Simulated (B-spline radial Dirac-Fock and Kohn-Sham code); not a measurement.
## X-ray scattering factor of Th⁵⁴⁺

System: the Th⁵⁴⁺ ion, 1s2 2s2 2p6 3s2 3p6 3d10 4s2 4p6.

The computed values come from a radial B-spline solver: relativistic Hartree-Fock (Dirac-Fock) wave functions, averaged over the configuration. f₀ is the Fourier transform of the spherical electron density, S the Waller-Hartree incoherent function, and s = sin θ/λ. The electron scattering factor follows from the Mott-Bethe formula f_e = 0.023934 Å⁻¹·(Z − f₀)/s².

| s (Å⁻¹) | f₀ | S | f_e (Å) |
| --- | --- | --- | --- |
| 0 | 36.000 | 0.000 | – |
| 0.04 | 35.984 | 0.016 | 808.008 |
| 0.05 | 35.975 | 0.025 | 517.210 |
| 0.06 | 35.965 | 0.035 | 359.246 |
| 0.07 | 35.952 | 0.048 | 263.998 |
| 0.09 | 35.920 | 0.079 | 159.796 |
| 0.1 | 35.902 | 0.098 | 129.479 |
| 0.13 | 35.834 | 0.165 | 76.711 |
| 0.15 | 35.779 | 0.219 | 57.676 |
| 0.19 | 35.647 | 0.349 | 36.036 |
| 0.22 | 35.528 | 0.466 | 26.936 |
| 0.27 | 35.294 | 0.693 | 17.961 |
| 0.33 | 34.954 | 1.019 | 12.098 |
| 0.4 | 34.483 | 1.462 | 8.305 |
| 0.48 | 33.852 | 2.042 | 5.833 |
| 0.58 | 32.943 | 2.850 | 4.059 |
| 0.7 | 31.706 | 3.905 | 2.847 |
| 0.85 | 29.999 | 5.289 | 1.988 |
| 1.02 | 27.948 | 6.868 | 1.427 |
| 1.24 | 25.282 | 8.848 | 1.007 |
| 1.5 | 22.337 | 11.033 | 0.720 |
| 1.81 | 19.318 | 13.375 | 0.516 |
| 2.19 | 16.378 | 15.803 | 0.367 |

f₀ starts at the number of electrons, 36, and has fallen to half at s ≈ 1.98 Å⁻¹. The sum of ⟨r²⟩ over the electrons is 1.338 bohr². For an ion f_e diverges as s goes to zero, because of the net charge.
